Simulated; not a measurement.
Starting geometry of a relaxation: ReH, multiplicity 3.

```xyz
2

Re     0.0086    -0.0111    -0.9149
H     -0.0086     0.0111     0.9149
```
Charge 0, spin multiplicity 3.

Calculation: r2SCAN/def2-TZVP with def2 ECPs, unrestricted.

After 5 energy evaluations the energy has fallen by 6.09 kcal/mol and the intended bonds are there. The end point (C∞v): minimum.

Final geometry:
```xyz
2

Re     0.0076    -0.0099    -0.8137
H     -0.0076     0.0099     0.8137
```

At this level the state lies 23.1 kcal/mol above the end found at multiplicity 5. <S²> is 3.01 against 2.00 for a pure state, so the energy is that of a mixture of spin states. Spin–orbit coupling is left out, which matters for heavy atoms. Bonds are judged by distance (1.2 times the sum of covalent radii, 1.32 for bridging hydrogen, 1.5 where pieces are held stiffly; atoms across a flat four-ring of two O, N, S or halogen bridges, and doubly bridged s-block atoms, are not joined).
